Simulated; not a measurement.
Au4+, 75 electrons, occupied as [Xe] 4f14 5d7.

Method: scalar-relativistic Kohn-Sham, PBE, spin-polarised, spherical densities, finite nucleus; open shells are filled with parallel spins first (spin-orbit coupling, left out, can overturn this in heavy ions); Fermi nuclear charge, rms radius 5.4371 fm; computed with a radial shooting solver on a logarithmic mesh with Libxc functionals.

Energy parts (eV):
| part | energy |
|---|---|
| total | -517113.25 |
| kinetic | 578268.89 |
| electron-nucleus | -1282527.38 |
| Hartree | 196955.76 |
| exchange-correlation | -9810.52 |

Orbitals (lengths in bohr, moments of r in powers of bohr; <r^-3> diverges for s and p1/2):
| orbital | occ. | eigenvalue (eV) | <r> | <r^-3> | <1/r> |
|---|---|---|---|---|---|
| 1s up | 1 | -80794.53 | 0.01687 | - | 95.70 |
| 1s down | 1 | -80794.53 | 0.01687 | - | 95.70 |
| 2s up | 1 | -14300.26 | 0.07114 | - | 22.44 |
| 2s down | 1 | -14300.00 | 0.07114 | - | 22.44 |
| 2p up | 3 | -12374.00 | 0.06424 | 25480 | 19.97 |
| 2p down | 3 | -12373.79 | 0.06424 | 25480 | 19.97 |
| 3s up | 1 | -3415.747 | 0.1839 | - | 8.321 |
| 3s down | 1 | -3415.650 | 0.1839 | - | 8.321 |
| 3p up | 3 | -2856.718 | 0.1851 | 5828 | 7.593 |
| 3p down | 3 | -2856.608 | 0.1851 | 5828 | 7.593 |
| 3d up | 5 | -2258.496 | 0.1677 | 724.1 | 7.146 |
| 3d down | 5 | -2258.307 | 0.1677 | 724.1 | 7.145 |
| 4s up | 1 | -782.8269 | 0.4071 | - | 3.567 |
| 4s down | 1 | -782.5764 | 0.4071 | - | 3.566 |
| 4p up | 3 | -599.4177 | 0.4335 | 1403 | 3.221 |
| 4p down | 3 | -599.1855 | 0.4335 | 1402 | 3.221 |
| 4d up | 5 | -378.9119 | 0.4583 | 152.4 | 2.887 |
| 4d down | 5 | -378.6418 | 0.4582 | 152.4 | 2.887 |
| 4f up | 7 | -134.1258 | 0.4984 | 29.39 | 2.463 |
| 4f down | 7 | -133.7376 | 0.4971 | 29.47 | 2.467 |
| 5s up | 1 | -161.2225 | 0.9228 | - | 1.465 |
| 5s down | 1 | -159.4714 | 0.9193 | - | 1.473 |
| 5p up | 3 | -112.1693 | 1.056 | 242.6 | 1.254 |
| 5p down | 3 | -110.0192 | 1.052 | 246.1 | 1.261 |
| 5d up | 5 | -56.0408 | 1.379 | 16.99 | 0.9380 |
| 5d down | 2 | -53.6457 | 1.386 | 17.01 | 0.9363 |
| 6s up | 0 | -45.2276 | 2.148 | - | 0.5992 |
| 6s down | 0 | -43.7278 | 2.178 | - | 0.5880 |
| 6p up | 0 | -34.0077 | 2.558 | 40.06 | 0.4984 |
| 6p down | 0 | -32.9374 | 2.597 | 37.79 | 0.4885 |

The highest occupied level is 5d down at -53.646 eV. Spin moment in Bohr magnetons: 3. Summed over all electrons, <r^2> = 33.69 bohr^2, which gives a Langevin (diamagnetic) susceptibility term of -26.7 x 10^-6 cm^3/mol.

The calculation behind this needed 0.36 s of wall time on one thread (processor not recorded).
